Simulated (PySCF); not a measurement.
Cl₂CrO₂, charge +2, singlet, at a GFN2-xTB geometry of the parent state (such geometries of metal compounds can be far from the true shape) (a state made from the parent by changing its charge); BLYP/3-21G (PySCF).

Here is a job for PySCF.
```python
from pyscf import gto, scf, dft

mol = gto.M(
    atom='''
Cr    0.36161990   -0.06306063    0.11655214
O     1.44045237   -0.59234025   -0.86408389
O     0.79045337    0.20330658    1.58311746
Cl   -0.38616068    1.66825371   -0.64495912
Cl   -1.17419951   -1.39615227    0.14204619
''',
    basis='3-21g',
    charge=2,
    verbose=5,
)

mf = dft.RKS(mol)
mf.xc = 'blyp'
mf.kernel()
```

It wrote (shortened):

```
PySCF version 2.14.0

[INPUT] verbose = 5
[INPUT] max_memory = 4000
[INPUT] num. atoms = 5
[INPUT] num. electrons = 72
[INPUT] charge = 2
[INPUT] spin (= nelec alpha-beta = 2S) = 0
[INPUT] symmetry False subgroup None
[INPUT] Mole.unit = angstrom
[INPUT] Symbol           X                Y                Z      unit          X                Y                Z       unit  Magmom
[...]
[INPUT] ---------------- BASIS SET ----------------
[INPUT] l, kappa, [nprim/nctr], expnt,             c_1 c_2 ...
[INPUT] Cl
[...]
                                207.857           0.380363
                                45.1554           0.67819
[...]
                                13.9765           0.0511338
                                3.8871            0.991337
[...]
                                0.526955          1.18252
[...]
                                13.9765           0.458682
                                3.8871            0.601962
[...]
                                0.526955          0.822321
[...]
[INPUT] Cr
[...]
                                423.137           0.377084
                                92.43886          0.680989
[...]
                                26.03727          0.101431
                                7.844172          0.957198
[...]
                                2.497196          0.335115
                                0.805142          0.850248
[...]
                                0.086162          1.093671
[...]
                                26.03727          0.555983
                                7.844172          0.474818
[...]
                                2.497196          0.461625
                                0.805142          0.614539
[...]
                                0.086162          0.999945
[...]
                                2.362264          0.852156
[...]
[INPUT] O
[...]
                                48.4308           0.3515
                                10.4206           0.707658
[...]
                                1.5762            1.22156
[...]
                                1.5762            0.853955
[...]
nuclear repulsion = 501.758778272417
number of shells = 35
number of NR pGTOs = 138
number of NR cGTOs = 71
basis = 3-21g
ecp = {}

******** <class 'pyscf.dft.rks.RKS'> ********
method = RKS
initial guess = minao
damping factor = 0
level_shift factor = 0
DIIS = <class 'pyscf.scf.diis.CDIIS'>
diis_start_cycle = 1
diis_space = 8
diis_damp = 0
SCF conv_tol = 1e-09
[...]
 -1.28437654e+00 -9.17126855e-01 -9.09091388e-01 -9.04151477e-01
 -8.89992003e-01 -8.78032556e-01 -8.55425019e-01 -8.38265481e-01
 -8.23287111e-01 -8.20468832e-01 -7.95532667e-01 -7.94071711e-01
 -7.92815133e-01 -6.92009736e-01 -6.65557091e-01 -6.48722300e-01
 -5.96267932e-01 -5.87759338e-01 -3.79745674e-01 -3.04960484e-01
 -3.01290568e-01 -2.93092369e-01 -2.07487398e-01 -1.73207105e-01
 -1.63029325e-01 -1.61685503e-01  6.36725719e-02  8.95226618e-02
  1.06359776e-01  1.56723413e-01  1.68291432e-01  1.92678106e-01
  2.77531077e-01  2.99524251e-01  8.11797258e-01  8.49652506e-01
  8.82398802e-01  9.21102908e-01  9.85317502e-01  1.04767522e+00
  1.37187904e+00  1.38007820e+00  1.40340914e+00  1.52252785e+00
  1.55122838e+00  2.14444993e+00  2.29308232e+00]
nelec by numeric integration = 71.9999891230037
E1 = -3861.2203773440783  E2 = 1255.5123789836402  Ecoul = 1376.5630982172568  Exc = -121.05071923361645
cycle= 49 E= -2103.94922008802  delta_E= -0.00353  |g|= 0.557  |ddm|= 1.75
[...]
  mo_energy =
[-2.13831394e+02 -1.00606191e+02 -1.00596262e+02 -2.48725406e+01
 -2.12039195e+01 -2.12033966e+01 -2.12019596e+01 -1.93357013e+01
 -1.93095609e+01 -9.68011061e+00 -9.67126535e+00 -7.51978689e+00
 -7.51912207e+00 -7.51457339e+00 -7.51051999e+00 -7.50900819e+00
 -7.50714294e+00 -3.39099485e+00 -2.39040971e+00 -2.37682651e+00
 -2.36892701e+00 -1.40395845e+00 -1.38048924e+00 -1.29392888e+00
 -1.28370229e+00 -9.18071575e-01 -9.09567142e-01 -9.04040754e-01
 -8.89422597e-01 -8.77973867e-01 -8.56171914e-01 -8.39067979e-01
 -8.24836531e-01 -8.21084366e-01 -7.97090152e-01 -7.95098558e-01
 -7.92973230e-01 -6.90833151e-01 -6.64285177e-01 -6.47237992e-01
 -5.95566828e-01 -5.86860992e-01 -3.79791501e-01 -3.05145593e-01
 -3.01849081e-01 -2.92999774e-01 -2.07421896e-01 -1.73214313e-01
 -1.62886920e-01 -1.61887009e-01  6.27476976e-02  8.99567918e-02
  1.06034299e-01  1.57061338e-01  1.68026697e-01  1.91985335e-01
  2.77550667e-01  2.99473337e-01  8.10483419e-01  8.47544272e-01
  8.80377531e-01  9.19741416e-01  9.83955207e-01  1.04628438e+00
  1.37416848e+00  1.38167727e+00  1.40583198e+00  1.52437234e+00
  1.55298827e+00  2.14243411e+00  2.29133758e+00]
nelec by numeric integration = 71.99998859940371
E1 = -3860.183453580895  E2 = 1254.526993925545  Ecoul = 1375.6580543254477  Exc = -121.13106039990274
cycle= 50 E= -2103.89768138293  delta_E= 0.0515  |g|= 0.586  |ddm|= 1.51
SCF not converged.
SCF energy = -2103.89768138293
```

The run did not converge; its last values are not results.
